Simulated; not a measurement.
C₂H₆B₂ (`B/C=C/B`). Total charge 0; spin multiplicity 1. The structure was optimised at the PBE0-D4/def2-TZVP level.

```xyz
10

B    -0.537   -1.885   -0.245
C    -0.576   -0.371    0.058
C     0.459    0.437   -0.267
B     0.571    1.867    0.304
H     0.192   -2.286   -1.106
H    -1.195   -2.664    0.381
H    -1.384    0.069    0.643
H     1.266   -0.003   -0.855
H     1.626    2.423    0.394
H    -0.420    2.415    0.693
```

Q: What is the dipole moment at PBE/def2-TZVPP? (Best estimate.)

A: the program gave: 0.14 D, with components (-0.07, 0.04, -0.12) D in this frame, pointing from negative to positive charge.

Q: And with r2SCAN, B3LYP, ωB97M-V? (Best estimate.)

A: The calculation gave: r2SCAN 0.14 D, B3LYP 0.13 D, ωB97M-V 0.12 D.

Q: Give the Mulliken charges with PBE, B3LYP, r2SCAN in def2-TZVPP. (Estimate.)

A: Computed: 
```csv
atom,PBE,B3LYP,r2SCAN
B1,-0.05,-0.07,0.01
C2,-0.08,-0.11,-0.10
C3,-0.08,-0.11,-0.10
B4,-0.05,-0.07,0.01
H5,0.02,0.03,0.00
H6,0.02,0.03,0.00
H7,0.10,0.11,0.08
H8,0.10,0.11,0.08
H9,0.02,0.03,0.00
H10,0.02,0.03,0.00
```

B3LYP here is the variant with VWN-RPA as its local correlation; programs differ in this.

Wall times of runs on this molecule (10 atoms): PBE0-D4/def2-TZVPP single point, 2.6 s; B97M-V/def2-TZVPP single point, 9.5 s; wB97M-V/def2-TZVPP single point, 11 s; PBE0-D4/def2-TZVP relaxation, 61 s; PBE0-D4/def2-TZVP vibrational analysis, 2 min. They ran on 2 threads of Arm Neoverse V1. The hosts were shared with other jobs. The program was a development build.
